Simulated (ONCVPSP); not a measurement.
Cutoff test, gallium, ONCV

- Element: Ga (Z = 31)
- Generator: ONCVPSP 4.0.1
- Type: optimised norm-conserving Vanderbilt (ONCV)
- Functional: PBE
- Relativity: scalar-relativistic
- Frozen core: [Ar]
- Valence charge: 13
- Reference configuration: 3d10 4s2 4p1
- Partial waves: 4s: rc 2.00 bohr, ncon 3, nbas 6, qcut 3.1 1/bohr, 2 projectors, debl 1.7 Ha; 4p: rc 2.30 bohr, ncon 4, nbas 7, qcut 3.4 1/bohr, 2 projectors, debl 2.8 Ha; 3d: rc 0.90 bohr, ncon 4, nbas 8, qcut 16 1/bohr, 2 projectors, debl 0.8 Ha
- Local potential: polynomial inside 0.60 bohr (lpopt 2, dvloc0 0 Ha)
- Core correction: Teter function, fcfact 2.25, rcfact 1.7

For each optimised wave give the share of its norm inside rc, the residual kinetic energy above qcut (Ha) and the cutoffs (Ha) for errors of 10, 1, 0.1 and 0.01 mHa per electron.

```tsv
wave	norm inside rc	residual KE	10 mHa	1 mHa	0.1 mHa	0.01 mHa
4s	0.405	2.7e-03	3.4	9.4	23.3	49.3
s projector 2	0.110	1.2e-02	4.9	11.4	24.6	30.2
4p	0.248	2.3e-04	1.4	2.7	10.6	25.1
p projector 2	0.181	3.2e-02	7.3	19.9	34.4	39.2
3d	0.677	4.3e-05	94.7	110.2	123.1	265.5
d projector 2	0.005	4.6e-07	44.8	73.8	95.4	111.6
```

The occupied waves need 110 Ha and 123 Ha for 1 and 0.1 mHa. Rows with under 1 % of the norm inside rc give no meaningful cutoff. Note: ghosts flagged at negative energy: s at -112.3 eV; GHOST(+) flagged for p at 62.4 eV. A true bound ghost makes a file unfit for plane-wave use. 2 of 4 tests not solved or not reliable.

Time and hardware: the ONCVPSP run behind this took 2.7 s (wall time) on one thread (processor not recorded).
